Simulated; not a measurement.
`C[BH][Al]([OH])[F]`. Charge 0, multiplicity 1.

Cartesian coordinates in Å:
```
C 1.400 -0.554 0.775
B -0.137 -0.425 0.917
Al -1.332 0.515 -0.583
O -0.578 1.184 -1.945
F -2.983 0.637 -0.490
H 1.892 0.142 0.095
H 1.949 -0.629 1.717
H 1.494 -1.552 0.303
H -0.661 -0.937 1.868
H -1.045 1.618 -2.658
```

(1) List the harmonic frequencies (cm⁻¹, unscaled) at PBE0-D4/def2-TZVP. (An estimate is asked.)

Answers

(1) The calculation gave: 27i, 87, 143, 216, 226, 283, 396, 483, 517, 623, 775, 803, 828, 895, 1038, 1119, 1297, 1403, 1465, 2582, 2960, 3082, 3142, 3952.

Wall-clock time of a run on this molecule: PBE0-D4/def2-TZVP vibrational analysis, 1.9 min. It ran on 4 threads (processor not recorded). Development build of the program.
